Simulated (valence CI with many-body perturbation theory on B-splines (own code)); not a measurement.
## Fr56+: calculated level list

Calculated by configuration interaction combined with many-body perturbation theory (CI+MBPT): three valence electrons over a frozen Dirac-Fock core [Ar] 3d10, radial functions for each j: 11 s, 11 p, 10 d, 8 f, 5 g, 2 h, with the one-electron correlation potential Σ1, the two-electron term Σ2, the three-electron term Σ3, Breit, model QED; selected CI, second order for the rest, scaled by the run's own slope (own B-spline code, finite nucleus).

No measured spectrum was set against this ion. As an estimate, large intervals hold to a few tenths of a per cent, small ones and those within an open d or f shell to about a per cent.

Levels 91 to 135 of 171, with energies above the lowest level, (4s^2 4p1/2) J=1/2. "Leading %" is the weight of the configuration and term that name the level; weights of strongly mixed levels are sums over their largest components and can fall short. In the jj column 3d3/2^4 stands for four electrons in 3d with j = 3/2. Lifetimes count E1, E2, E3, M1 and M2 decay at the calculated energies, and are blank where another channel may lead or the interval is too uncertain; long ones can be off by a factor of two.

| No. | Configuration | Term | J | E (Ry) | Leading % | Lifetime | Second component | Leading jj |
| --- | --- | --- | --- | --- | --- | --- | --- | --- |
| 91 | 4s4p4f | ²D | 3/2 | 79.451 | 60 | 346 fs | 19 % 4s4p4f ⁴F | 4s 4p3/2 4f5/2 (80 %) |
| 92 | 4s4p4f | ²F | 7/2 | 79.660 | 34 | 340 fs | 26 % 4s4p4f ²G | 4s 4p3/2 4f5/2 (53 %) |
| 93 | 4s4p4f | ²D | 3/2 | 79.688 | 83 | 1.02 ps | 9 % 4s4d² ²P | 4s 4p3/2 4f7/2 (73 %) |
| 94 | 4s4p4f | ²G | 7/2 | 80.075 | 34 | 412 fs | 27 % 4s4p4f ²F | 4s 4p3/2 4f7/2 (52 %) |
| 95 | 4s4p4f | ²G | 9/2 | 80.151 | 80 | 437 fs | 12 % 4s4p4f ⁴G | 4s 4p3/2 4f7/2 (90 %) |
| 96 | 4s4p4f | ²D | 5/2 | 80.350 | 52 | 410 fs | 14 % 4s4d² ⁴P | 4s 4p3/2 4f7/2 (69 %) |
| 97 | 4s4d² | ⁴F | 9/2 | 81.096 | 38 | 525 fs | 34 % 4s4d² ²G | 4s 4d5/2^2 (66 %) |
| 98 | 4s4d² | ²D | 5/2 | 81.387 | 40 | 511 fs | 23 % 4s4p4f ²D | 4s 4d5/2^2 (67 %) |
| 99 | 4s4d² | ²P | 3/2 | 81.844 | 45 | 626 fs | 37 % 4s4d² ²D | 4s 4d5/2^2 (87 %) |
| 100 | 4s4d² | ²F | 7/2 | 82.051 | 44 | 479 fs | 22 % 4s4d² ²G | 4s 4d5/2^2 (70 %) |
| 101 | 4p4d² | ⁴G° | 5/2 | 82.110 | 52 | 923 fs | 35 % 4p4d² ²F° | 4p1/2 4d3/2^2 (98 %) |
| 102 | 4s4d² | ²S | 1/2 | 82.156 | 65 | 672 fs | 16 % 4s4d² ²P | 4s 4d5/2^2 (95 %) |
| 103 | 4p4d² | ²P° | 1/2 | 83.740 | 45 | 349 fs | 39 % 4p4d² ⁴D° | 4p1/2 4d3/2^2 (98 %) |
| 104 | 4p4d² | ²D° | 3/2 | 84.019 | 40 | 178 fs | 35 % 4p4d² ⁴F° | 4p1/2 4d3/2^2 (98 %) |
| 105 | 4p4d² | ⁴G° | 7/2 | 85.898 | 50 | 1.80 ps | 13 % 4p4d² ²G° | 4p1/2 4d3/2 4d5/2 (90 %) |
| 106 | 4p²4d | ²D | 3/2 | 85.989 | 34 | 156 fs | 25 % 4p²4d ⁴P | 4p3/2^2 4d3/2 (98 %) |
| 107 | 4p4d² | ²D° | 5/2 | 86.078 | 23 | 1.36 ps | 18 % 4p4d² ⁴F° | 4p1/2 4d3/2 4d5/2 (92 %) |
| 108 | 4p4d² | ²H° | 9/2 | 86.124 | 46 | 2.31 ps | 24 % 4p4d² ²G° | 4p1/2 4d3/2 4d5/2 (79 %) |
| 109 | 4p4d² | ⁴D° | 3/2 | 86.349 | 39 | 1.30 ps | 21 % 4p4d² ²D° | 4p1/2 4d3/2 4d5/2 (95 %) |
| 110 | 4p²4d | ⁴P | 1/2 | 86.392 | 45 | 155 fs | 28 % 4p²4d ²P | 4p3/2^2 4d3/2 (96 %) |
| 111 | 4p²4d | ⁴D | 5/2 | 86.416 | 26 | 155 fs | 21 % 4p²4d ²F | 4p3/2^2 4d3/2 (92 %) |
| 112 | 4p4d² | ⁴P° | 1/2 | 86.521 | 50 | 1.25 ps | 28 % 4p4d² ⁴D° | 4p1/2 4d3/2 4d5/2 (100 %) |
| 113 | 4p²4d | ²F | 7/2 | 86.798 | 46 | 147 fs | 25 % 4p²4d ²G | 4p3/2^2 4d3/2 (94 %) |
| 114 | 4p4d² | ²F° | 7/2 | 87.376 | 24 | 324 fs | 20 % 4p4d² ²G° | 4p1/2 4d3/2 4d5/2 (66 %) |
| 115 | 4p²4d | ²D | 3/2 | 87.388 | 67 | 157 fs | 11 % 4p²4d ⁴D | 4p3/2^2 4d3/2 (94 %) |
| 116 | 4p4d² | ⁴D° | 5/2 | 87.481 | 14 | 292 fs | 14 % 4p4d² ⁴F° | 4p1/2 4d3/2 4d5/2 (76 %) |
| 117 | 4p²4f | ²G° | 7/2 | 87.748 | 58 | 509 fs | 32 % 4p²4f ⁴G° | 4p1/2 4p3/2 4f5/2 (90 %) |
| 118 | 4p²4f | ⁴G° | 5/2 | 87.902 | 44 | 412 fs | 24 % 4p²4f ²D° | 4p1/2 4p3/2 4f5/2 (93 %) |
| 119 | 4p4d² | ⁴D° | 3/2 | 87.925 | 22 | 280 fs | 17 % 4p²4f ⁴F° | 4p1/2 4d3/2 4d5/2 (64 %) |
| 120 | 4p²4f | ⁴F° | 3/2 | 88.168 | 56 | 344 fs | 13 % 4p²4f ²D° | 4p1/2 4p3/2 4f5/2 (72 %) |
| 121 | 4p²4f | ⁴G° | 9/2 | 88.401 | 29 | 589 fs | 28 % 4p²4f ²H° | 4p1/2 4p3/2 4f5/2 (62 %) |
| 122 | 4p²4f | ²F° | 5/2 | 88.454 | 43 | 423 fs | 14 % 4p²4f ⁴F° | 4p1/2 4p3/2 4f5/2 (72 %) |
| 123 | 4p²4f | ⁴D° | 7/2 | 88.618 | 48 | 511 fs | 16 % 4p²4f ⁴G° | 4p1/2 4p3/2 4f7/2 (71 %) |
| 124 | 4p²4f | ²D° | 3/2 | 88.679 | 44 | 498 fs | 29 % 4p²4f ⁴D° | 4p1/2 4p3/2 4f5/2 (86 %) |
| 125 | 4p²4f | ²P° | 1/2 | 88.810 | 60 | 552 fs | 36 % 4p²4f ⁴D° | 4p1/2 4p3/2 4f5/2 (96 %) |
| 126 | 4p²4f | ⁴F° | 9/2 | 88.958 | 44 | 509 fs | 32 % 4p²4f ⁴G° | 4p1/2 4p3/2 4f7/2 (94 %) |
| 127 | 4p²4d | ²F | 7/2 | 88.994 | 52 | 262 fs | 37 % 4p²4d ⁴D | 4p3/2^2 4d5/2 (97 %) |
| 128 | 4p²4d | ⁴F | 9/2 | 89.012 | 62 | 270 fs | 37 % 4p²4d ²G | 4p3/2^2 4d5/2 (98 %) |
| 129 | 4p²4f | ²D° | 5/2 | 89.143 | 47 | 510 fs | 37 % 4p²4f ⁴D° | 4p1/2 4p3/2 4f7/2 (91 %) |
| 130 | 4p²4f | ²H° | 11/2 | 89.168 | 62 | 727 fs | 34 % 4p²4f ⁴G° | 4p1/2 4p3/2 4f7/2 (96 %) |
| 131 | 4p²4f | ²G° | 9/2 | 89.171 | 44 | 849 fs | 16 % 4p²4f ²H° | 4p1/2 4p3/2 4f7/2 (61 %) |
| 132 | 4p²4f | ²F° | 7/2 | 89.179 | 56 | 620 fs | 9 % 4p²4f ²G° | 4p1/2 4p3/2 4f7/2 (82 %) |
| 133 | 4p4d² | ⁴D° | 7/2 | 89.324 | 21 | 383 fs | 19 % 4p²4f ²G° | 4p1/2 4p3/2 4f5/2 (36 %) |
| 134 | 4p²4d | ²P | 1/2 | 89.557 | 55 | 242 fs | 28 % 4p²4d ²S | 4p3/2^2 4d5/2 (96 %) |
| 135 | 4p²4f | ²P° | 3/2 | 89.741 | 42 | 682 fs | 28 % 4p²4f ²D° | 4p1/2 4p3/2 4f7/2 (78 %) |

Where two levels of one J and parity lie close, their mixing, g and order are uncertain.

Run time: the calculation behind this needed 1.7 min of wall time on one thread of Arm Neoverse V1. The host was shared with other jobs, which can slow a run.
